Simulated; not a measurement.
Lr IX, configuration [Rn] 5f9.

Method: scalar-relativistic Kohn-Sham, PBEsol, spin-polarised, spherical densities, finite nucleus; open shells are filled with parallel spins first (spin-orbit coupling, left out, can overturn this in heavy ions); Fermi nuclear charge, rms radius 5.95 fm (estimated from 0.836 A^(1/3) + 0.57 fm); computed with a radial shooting solver on a logarithmic mesh with Libxc functionals.

Energy parts (eV):
total: -1019515.31
kinetic: 1267303.80
electron-nucleus: -2631559.97
Hartree: 360202.82
exchange-correlation: -15461.95

Orbitals (lengths in bohr, moments of r in powers of bohr; r(90%) holds 90 % of the orbital's charge):
orbital  occ.  eigenvalue (eV)       <r^4>  r(90%)   <1/r>      <r^2>
1s down     1        -153834.5   1.045e-07  0.0215   152.9  0.0001870
1s up       1        -153834.5   1.045e-07  0.0215   152.9  0.0001870
2s up       1        -30210.80  0.00001346  0.0754   36.13   0.002749
2s down     1        -30210.75  0.00001346  0.0754   36.13   0.002749
2p up       3        -23962.93  0.00001404  0.0761   27.99   0.002641
2p down     3        -23962.88  0.00001404  0.0761   27.99   0.002641
3s up       1        -7995.052   0.0004738   0.183   13.13    0.01769
3s down     1        -7994.040   0.0004737   0.183   13.13    0.01769
3p up       3        -6303.459   0.0006261   0.196   10.89    0.02000
3p down     3        -6302.371   0.0006261   0.196   10.89    0.02000
3d up       5        -5085.640   0.0004932   0.186   9.951    0.01686
3d down     5        -5084.761   0.0004931   0.186   9.951    0.01686
4s up       1        -2264.246    0.009064   0.380   5.763    0.07976
4s down     1        -2263.572    0.009064   0.380   5.762    0.07976
4p up       3        -1714.186     0.01350   0.420   4.889    0.09658
4p down     3        -1713.601     0.01349   0.420   4.889    0.09656
4d up       5        -1250.157     0.01649   0.444   4.403     0.1042
4d down     5        -1249.498     0.01647   0.444   4.403     0.1041
4f up       7        -790.4022     0.01614   0.443   4.062    0.09708
4f down     7        -789.4057     0.01609   0.443   4.063    0.09700
5s up       1        -633.7648      0.1410   0.751   2.693     0.3187
5s down     1        -630.8437      0.1402   0.750   2.699     0.3177
5p up       3        -454.5689      0.2400   0.859   2.274     0.4127
5p down     3        -450.9943      0.2390   0.858   2.279     0.4116
5d up       5        -291.3683      0.4263   0.995   1.935     0.5388
5d down     5        -287.4565      0.4268   0.995   1.938     0.5385
6s up       1        -190.1365       2.442    1.53   1.231      1.330
6s down     1        -187.2295       2.503    1.54   1.221      1.346
6p up       3        -140.2033       4.900    1.83   1.008      1.878
5f up       7        -138.6811       1.222    1.30   1.501     0.8606
6p down     3        -138.1797       5.059    1.84  0.9970      1.908
5f down     2        -134.9160       1.271    1.31   1.495     0.8734

The highest occupied level is 5f down at -134.92 eV. The density falls to 0.001 e/bohr^3 at r = 2.69 bohr.

Time and hardware: the run behind this took 0.32 s (wall time) on one thread (processor not recorded).
